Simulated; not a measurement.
Relaxation of Co(trop)3 (C21H15CoO6) with RKS r2SCAN-D4/def2-SVP.

```sh
$ dft run in.yaml --threads 4 --pin off --events-out ev --progress --plain --max-ram 46080MiB --backend cuda --devices 0, --max-vram 37GiB
```

```yaml
crystal:
  periodic: [false, false, false]
  atoms:
    - {symbol: Co, position_ang: [-0.006080, -0.004210, 0.007490]}
    - {symbol: O, position_ang: [0.095410, 0.025750, 1.862180]}
    - {symbol: C, position_ang: [1.292840, -0.001560, 2.314060]}
    - {symbol: C, position_ang: [1.501100, -0.001160, 3.703150]}
    - {symbol: C, position_ang: [2.684370, -0.017350, 4.411070]}
    - {symbol: C, position_ang: [3.992740, -0.029260, 3.947330]}
    - {symbol: C, position_ang: [4.437030, -0.037860, 2.632130]}
    - {symbol: C, position_ang: [3.711570, -0.044350, 1.459430]}
    - {symbol: C, position_ang: [2.319980, -0.033320, 1.271640]}
    - {symbol: O, position_ang: [1.850240, -0.050140, 0.080830]}
    - {symbol: H, position_ang: [0.581630, 0.011740, 4.274780]}
    - {symbol: H, position_ang: [2.574610, -0.017020, 5.489280]}
    - {symbol: H, position_ang: [4.763890, -0.032580, 4.706980]}
    - {symbol: H, position_ang: [5.513530, -0.043000, 2.507030]}
    - {symbol: H, position_ang: [4.269470, -0.056290, 0.531460]}
    - {symbol: O, position_ang: [-1.861590, 0.093090, -0.017190]}
    - {symbol: C, position_ang: [-2.315640, 1.289670, 0.006900]}
    - {symbol: C, position_ang: [-3.704780, 1.495870, 0.009740]}
    - {symbol: C, position_ang: [-4.415190, 2.677660, 0.020140]}
    - {symbol: C, position_ang: [-3.953800, 3.987100, 0.021840]}
    - {symbol: C, position_ang: [-2.639350, 4.433400, 0.026150]}
    - {symbol: C, position_ang: [-1.465350, 3.710250, 0.037620]}
    - {symbol: C, position_ang: [-1.275270, 2.318780, 0.034010]}
    - {symbol: O, position_ang: [-0.083570, 1.851360, 0.053300]}
    - {symbol: H, position_ang: [-4.274970, 0.575230, 0.004110]}
    - {symbol: H, position_ang: [-5.493140, 2.566370, 0.023720]}
    - {symbol: H, position_ang: [-4.714940, 4.756720, 0.021000]}
    - {symbol: H, position_ang: [-2.516420, 5.510240, 0.023760]}
    - {symbol: H, position_ang: [-0.538260, 4.269550, 0.045640]}
    - {symbol: O, position_ang: [0.025680, -1.859410, -0.090830]}
    - {symbol: C, position_ang: [-0.000180, -2.312970, -1.287590]}
    - {symbol: C, position_ang: [0.010600, -3.702060, -1.494610]}
    - {symbol: C, position_ang: [-0.003350, -4.411810, -2.676760]}
    - {symbol: C, position_ang: [-0.025490, -3.949720, -3.985720]}
    - {symbol: C, position_ang: [-0.047630, -2.635160, -4.431630]}
    - {symbol: C, position_ang: [-0.058580, -1.461880, -3.707480]}
    - {symbol: C, position_ang: [-0.040320, -1.272310, -2.316120]}
    - {symbol: O, position_ang: [-0.059280, -0.080950, -1.848120]}
    - {symbol: H, position_ang: [0.031310, -4.272270, -0.574280]}
    - {symbol: H, position_ang: [0.006770, -5.489870, -2.566090]}
    - {symbol: H, position_ang: [-0.026650, -4.710150, -4.756110]}
    - {symbol: H, position_ang: [-0.061860, -2.511750, -5.508250]}
    - {symbol: H, position_ang: [-0.081070, -0.534380, -4.265950]}
basis:
  gaussian: {orbitals: def2-SVP, fitting: {mean_field: def2-universal-jkfit}}
hamiltonian: {xc: r2scan, dispersion: d4}
scf: {lower_state_search: "off"}
output: {orbitals: {seedname: orbitals}}
relax: {f_tol: 0.03, max_steps: 70}
```

Hardware: 4 threads of AMD EPYC 7R13 on a shared host and a share (37 GiB) of an NVIDIA H100 80GB HBM3. Wall time 18 s.

Positions (Å) and forces (eV/Å) at steps 1, 2, 3, 4 of 4:

```xyz
43
step=1 energy=-71884.6990 eV
Co   -0.006   -0.004    0.007    0.004    0.009   -0.008
O     0.095    0.026    1.862   -0.454   -0.140    0.303
C     1.293   -0.002    2.314   -0.069    0.034   -0.028
C     1.501   -0.001    3.703   -0.092   -0.007   -0.175
C     2.684   -0.017    4.411    0.121    0.006    0.014
C     3.993   -0.029    3.947    0.195   -0.002    0.188
C     4.437   -0.038    2.632    0.014   -0.003    0.129
C     3.712   -0.044    1.459   -0.160    0.008   -0.092
C     2.320   -0.033    1.272   -0.045   -0.034   -0.071
O     1.850   -0.050    0.081    0.290    0.136   -0.458
H     0.582    0.012    4.275   -0.403    0.008    0.183
H     2.575   -0.017    5.489   -0.058    0.004    0.434
H     4.764   -0.033    4.707    0.317   -0.002    0.313
H     5.514   -0.043    2.507    0.434   -0.008   -0.068
H     4.269   -0.056    0.531    0.177   -0.006   -0.403
O    -1.862    0.093   -0.017   -0.297   -0.463    0.141
C    -2.316    1.290    0.007    0.034   -0.064   -0.032
C    -3.705    1.496    0.010    0.156   -0.104    0.007
C    -4.415    2.678    0.020   -0.006    0.135   -0.005
C    -3.954    3.987    0.022   -0.192    0.180    0.002
C    -2.639    4.433    0.026   -0.129    0.026    0.006
C    -1.465    3.710    0.038    0.091   -0.171   -0.011
C    -1.275    2.319    0.034    0.077   -0.036    0.032
O    -0.084    1.851    0.053    0.454    0.297   -0.136
H    -4.275    0.575    0.004   -0.180   -0.399   -0.005
H    -5.493    2.566    0.024   -0.437   -0.063   -0.004
H    -4.715    4.757    0.021   -0.313    0.319    0.000
H    -2.516    5.510    0.024    0.070    0.431    0.005
H    -0.538    4.270    0.046    0.404    0.180    0.006
O     0.026   -1.859   -0.091   -0.137   -0.300    0.460
C     0.000   -2.313   -1.288    0.032    0.031    0.061
C     0.011   -3.702   -1.495   -0.007    0.165    0.103
C    -0.003   -4.412   -2.677    0.002   -0.009   -0.133
C    -0.025   -3.950   -3.986   -0.001   -0.188   -0.191
C    -0.048   -2.635   -4.432   -0.007   -0.137   -0.015
C    -0.059   -1.462   -3.707    0.007    0.100    0.165
C    -0.040   -1.272   -2.316   -0.028    0.069    0.040
O    -0.059   -0.081   -1.848    0.135    0.461   -0.294
H     0.031   -4.272   -0.574    0.010   -0.183    0.400
H     0.007   -5.490   -2.566    0.008   -0.434    0.062
H    -0.027   -4.710   -4.756   -0.001   -0.315   -0.315
H    -0.062   -2.512   -5.508   -0.007    0.069   -0.433
H    -0.081   -0.534   -4.266   -0.009    0.400   -0.178
43
step=2 energy=-71884.8408 eV
Co   -0.006   -0.004    0.007    0.003    0.002   -0.003
O     0.088    0.006    1.871   -0.136   -0.042    0.214
C     1.291   -0.007    2.318   -0.044   -0.024   -0.025
C     1.505   -0.011    3.712    0.029    0.014   -0.039
C     2.696   -0.020    4.428    0.028   -0.004   -0.027
C     4.014   -0.030    3.969    0.070    0.000    0.067
C     4.455   -0.035    2.643   -0.027    0.000    0.033
C     3.721   -0.034    1.463   -0.033   -0.012    0.028
C     2.324   -0.027    1.270   -0.032    0.026   -0.044
O     1.860   -0.030    0.073    0.209    0.040   -0.138
H     0.575   -0.003    4.285   -0.107    0.001    0.043
H     2.580   -0.019    5.515   -0.030    0.001    0.113
H     4.792   -0.034    4.735    0.076    0.000    0.075
H     5.539   -0.042    2.512    0.113    0.001   -0.033
H     4.280   -0.041    0.525    0.041   -0.001   -0.107
O    -1.870    0.085    0.002   -0.210   -0.140    0.043
C    -2.320    1.288    0.013    0.027   -0.040    0.023
C    -3.714    1.499    0.019    0.032    0.023   -0.015
C    -4.433    2.688    0.023    0.030    0.036    0.003
C    -3.976    4.008    0.024   -0.069    0.063   -0.001
C    -2.651    4.451    0.025   -0.033   -0.022    0.000
C    -1.470    3.720    0.028   -0.029   -0.038    0.013
C    -1.274    2.323    0.027    0.047   -0.029   -0.023
O    -0.076    1.861    0.033    0.136    0.213   -0.041
H    -4.285    0.568    0.017   -0.042   -0.106   -0.001
H    -5.519    2.571    0.025   -0.114   -0.032    0.000
H    -4.743    4.784    0.023   -0.075    0.077    0.001
H    -2.522    5.536    0.025    0.034    0.112    0.000
H    -0.533    4.281    0.031    0.107    0.042    0.000
O     0.006   -1.868   -0.083   -0.040   -0.211    0.139
C    -0.006   -2.317   -1.286   -0.025    0.026    0.040
C     0.000   -3.711   -1.498    0.013    0.036   -0.023
C    -0.008   -4.429   -2.687   -0.004    0.029   -0.034
C    -0.027   -3.972   -4.007   -0.001   -0.067   -0.069
C    -0.045   -2.647   -4.449    0.008   -0.036    0.027
C    -0.048   -1.466   -3.717   -0.010   -0.025    0.036
C    -0.033   -1.271   -2.321    0.021    0.044    0.030
O    -0.038   -0.073   -1.858    0.041    0.139   -0.211
H     0.015   -4.282   -0.567    0.002   -0.043    0.105
H     0.002   -5.515   -2.570    0.000   -0.113    0.031
H    -0.029   -4.739   -4.783   -0.001   -0.076   -0.075
H    -0.057   -2.517   -5.534   -0.004    0.034   -0.113
H    -0.063   -0.529   -4.277   -0.002    0.105   -0.042
43
step=3 energy=-71884.8577 eV
Co   -0.004   -0.002    0.006    0.000    0.001    0.000
O     0.084   -0.005    1.888   -0.078    0.006   -0.179
C     1.293   -0.011    2.319    0.035    0.004    0.105
C     1.514   -0.010    3.715    0.027   -0.001   -0.040
C     2.704   -0.020    4.436    0.024    0.001    0.009
C     4.028   -0.030    3.982   -0.012    0.001   -0.011
C     4.463   -0.036    2.652    0.010   -0.001    0.023
C     3.726   -0.033    1.472   -0.039    0.000    0.028
C     2.327   -0.021    1.271    0.103   -0.006    0.033
O     1.879   -0.016    0.068   -0.179   -0.005   -0.077
H     0.578   -0.001    4.284    0.001   -0.003    0.025
H     2.580   -0.018    5.525    0.001    0.002    0.005
H     4.807   -0.035    4.750    0.009   -0.001    0.009
H     5.550   -0.043    2.513    0.005   -0.002    0.001
H     4.281   -0.041    0.529    0.025    0.003    0.001
O    -1.886    0.081    0.012    0.174   -0.078   -0.008
C    -2.321    1.289    0.016   -0.101    0.034   -0.004
C    -3.717    1.507    0.017    0.040    0.027    0.000
C    -4.441    2.696    0.022   -0.009    0.024   -0.001
C    -3.990    4.021    0.026    0.011   -0.012    0.001
C    -2.661    4.459    0.028   -0.023    0.010    0.002
C    -1.479    3.724    0.028   -0.027   -0.040   -0.001
C    -1.275    2.326    0.022   -0.034    0.104    0.005
O    -0.071    1.880    0.020    0.076   -0.177    0.005
H    -4.284    0.570    0.012   -0.025    0.001    0.003
H    -5.530    2.569    0.023   -0.005    0.001   -0.002
H    -4.760    4.798    0.028   -0.009    0.009    0.000
H    -2.524    5.547    0.031   -0.001    0.005    0.002
H    -0.537    4.282    0.033   -0.001    0.025   -0.003
O    -0.004   -1.885   -0.079    0.006    0.179    0.079
C    -0.011   -2.318   -1.287    0.005   -0.103   -0.035
C    -0.002   -3.715   -1.506   -0.001    0.039   -0.028
C    -0.011   -4.438   -2.695    0.002   -0.010   -0.023
C    -0.029   -3.986   -4.020   -0.002    0.011    0.012
C    -0.043   -2.657   -4.457   -0.003   -0.024   -0.010
C    -0.044   -1.475   -3.722    0.001   -0.029    0.039
C    -0.027   -1.271   -2.323   -0.005   -0.034   -0.105
O    -0.024   -0.068   -1.877   -0.004    0.077    0.181
H     0.013   -4.281   -0.570   -0.003   -0.025   -0.001
H    -0.003   -5.526   -2.569    0.001   -0.005   -0.001
H    -0.033   -4.755   -4.797    0.001   -0.009   -0.009
H    -0.057   -2.519   -5.545    0.000   -0.001   -0.005
H    -0.058   -0.533   -4.279    0.003   -0.001   -0.026
43
step=4 energy=-71884.8614 eV
Co   -0.003   -0.002    0.005    0.000   -0.001    0.000
O     0.084   -0.002    1.881    0.002    0.000   -0.001
C     1.292   -0.010    2.319    0.007   -0.002   -0.007
C     1.514   -0.010    3.714    0.007    0.000   -0.008
C     2.705   -0.019    4.436    0.003    0.002   -0.005
C     4.028   -0.030    3.983   -0.002   -0.001   -0.002
C     4.464   -0.036    2.653   -0.005   -0.001    0.003
C     3.726   -0.032    1.472   -0.008    0.000    0.007
C     2.328   -0.021    1.269   -0.006    0.002    0.008
O     1.874   -0.017    0.067   -0.002    0.001    0.003
H     0.580   -0.001    4.286   -0.001    0.000    0.009
H     2.579   -0.017    5.525    0.000   -0.001    0.002
H     4.807   -0.036    4.751   -0.001    0.000   -0.001
H     5.551   -0.045    2.513    0.002    0.000    0.000
H     4.285   -0.039    0.531    0.009    0.000   -0.002
O    -1.880    0.081    0.009    0.002    0.003    0.000
C    -2.321    1.288    0.015    0.006    0.008    0.002
C    -3.717    1.507    0.016    0.009    0.006    0.000
C    -4.441    2.696    0.022    0.005    0.003   -0.002
C    -3.991    4.021    0.027    0.002   -0.002    0.001
C    -2.663    4.459    0.030   -0.003   -0.005    0.001
C    -1.480    3.724    0.029   -0.007   -0.009    0.000
C    -1.274    2.327    0.022   -0.007   -0.006   -0.002
O    -0.070    1.875    0.020   -0.002    0.000   -0.001
H    -4.286    0.572    0.011   -0.009   -0.002    0.000
H    -5.530    2.568    0.021   -0.002    0.000    0.001
H    -4.762    4.798    0.030    0.001   -0.001    0.000
H    -2.525    5.547    0.034    0.000    0.002    0.000
H    -0.540    4.286    0.033    0.001    0.009    0.000
O    -0.002   -1.878   -0.079    0.000    0.002   -0.002
C    -0.010   -2.318   -1.287   -0.001    0.006   -0.008
C    -0.004   -3.714   -1.506    0.000    0.008   -0.007
C    -0.013   -4.438   -2.695    0.000    0.005   -0.002
C    -0.030   -3.987   -4.020    0.001    0.002    0.002
C    -0.043   -2.658   -4.457   -0.001   -0.003    0.005
C    -0.042   -1.476   -3.722    0.000   -0.007    0.008
C    -0.026   -1.271   -2.324    0.001   -0.008    0.006
O    -0.024   -0.067   -1.872    0.001   -0.002    0.001
H     0.010   -4.284   -0.571    0.000   -0.008    0.001
H    -0.005   -5.526   -2.568    0.000   -0.002    0.000
H    -0.034   -4.757   -4.797   -0.001    0.001    0.001
H    -0.056   -2.520   -5.545    0.001    0.000   -0.002
H    -0.054   -0.535   -4.283    0.000    0.001   -0.009
```

Single mean-field runs in def2-SVP are fitted with def2-universal-jkfit. The restricted singlet is unstable towards broken spin symmetry in Hartree–Fock (as tested in another run); at r2SCAN-D4/def2-SVP this wasn't settled.
